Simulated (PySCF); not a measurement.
Ga(H)2(Me)(OH2) (CH₇GaO), SMILES O.[CH3][GaH2] (of its parts, which are bonded in the computed structure), neutral, multiplicity 1. Atoms are numbered in the order given.

```xyz
10

Ga     0.4567     0.1236     0.0000
H      1.1957    -0.2500     1.3530
H      1.1957    -0.2500    -1.3530
C     -0.9263     1.5311     0.0000
H     -1.5680     1.4714    -0.8937
H     -1.5680     1.4714     0.8937
H     -0.4536     2.5281     0.0000
O     -0.7853    -1.6913     0.0000
H     -0.5591    -2.2293    -0.7711
H     -0.5591    -2.2293     0.7711
```
Charge 0, spin multiplicity 1.

Geometry optimised at ωB97X-D3(BJ)/def2-SVP. The structure was generated by enumeration; whether it is a known compound was not checked.

Computed with TDDFT-PBE/def2-SVPD (PySCF 2.14.0).

Vertical excitations. Isolated molecule, no solvent. State labels are in the subgroup Cs.

| state | symmetry | energy (eV) | λ (nm) | f | main pairs |
|---|---|---|---|---|---|
| S1 | A' | 4.68 | 265 | 0.006 | HOMO→LUMO 100 % |
| S2 | A" | 4.88 | 254 | 0.005 | HOMO−1→LUMO 100 % |
| S3 | A' | 6.25 | 198 | 0.011 | HOMO→LUMO+1 99 % |
| S4 | A" | 6.42 | 193 | 0.017 | HOMO−1→LUMO+1 99 % |
| S5 | A" | 6.76 | 183 | 0.007 | HOMO→LUMO+3 99 % |
| S6 | A' | 6.81 | 182 | 0.088 | HOMO→LUMO+2 82 %, HOMO→LUMO+4 16 % |
| S7 | A" | 6.97 | 178 | 0.003 | HOMO−1→LUMO+2 98 % |
| S8 | A' | 6.97 | 178 | 0.004 | HOMO−1→LUMO+3 93 % |
| S9 | A' | 7.07 | 175 | 0.177 | HOMO→LUMO+4 74 %, HOMO→LUMO+2 14 % |
| S10 | A" | 7.29 | 170 | 0.152 | HOMO−1→LUMO+4 90 % |
| T1 | A' | 4.56 | 272 | 0 | HOMO→LUMO 100 % |
| T2 | A" | 4.72 | 263 | 0 | HOMO−1→LUMO 99 % |
| T3 | A' | 6.02 | 206 | 0 | HOMO→LUMO+1 99 % |
| T4 | A" | 6.18 | 201 | 0 | HOMO−1→LUMO+1 98 % |
Triplets are in the Tamm–Dancoff approximation, which puts them higher than full response would, so one can lie above its singlet here.
